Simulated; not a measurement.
Species: Pu74+. Configuration: [Ar] 3d2.

All-electron calculation, scalar-relativistic Kohn-Sham, BLYP, spin-polarised, spherical densities, finite nucleus; open shells are filled with parallel spins first (spin-orbit coupling, left out, can overturn this in heavy ions); Fermi nuclear charge, rms radius 5.8948 fm. Program: a radial shooting solver on a logarithmic mesh with Libxc functionals.

Energy parts (Ry):
part                        energy
total                  -46158.3309
kinetic                 56767.2325
electron-nucleus      -107025.6502
Hartree                  4621.9546
exchange-correlation     -521.8678

Orbitals (lengths in bohr, moments of r in powers of bohr; r(max) is where P^2 peaks):
orbital,occ.,eigenvalue (Ry),r(max)
1s up,1,-9437.023,0.007817
1s down,1,-9437.009,0.007817
2s up,1,-2139.032,0.04660
2s down,1,-2138.007,0.04659
2p up,3,-1843.995,0.04000
2p down,3,-1843.108,0.03998
3s up,1,-827.4599,0.1285
3s down,1,-826.1200,0.1286
3p up,3,-743.3704,0.1303
3p down,3,-742.0713,0.1304
3d up,2,-683.9053,0.1049
3d down,0,-682.2640,0.1049

The highest occupied level is 3d up at -9305.0 eV. Spin moment in Bohr magnetons: 2.

Time and hardware: the calculation behind this took 0.13 s (wall time) on one thread (processor not recorded).
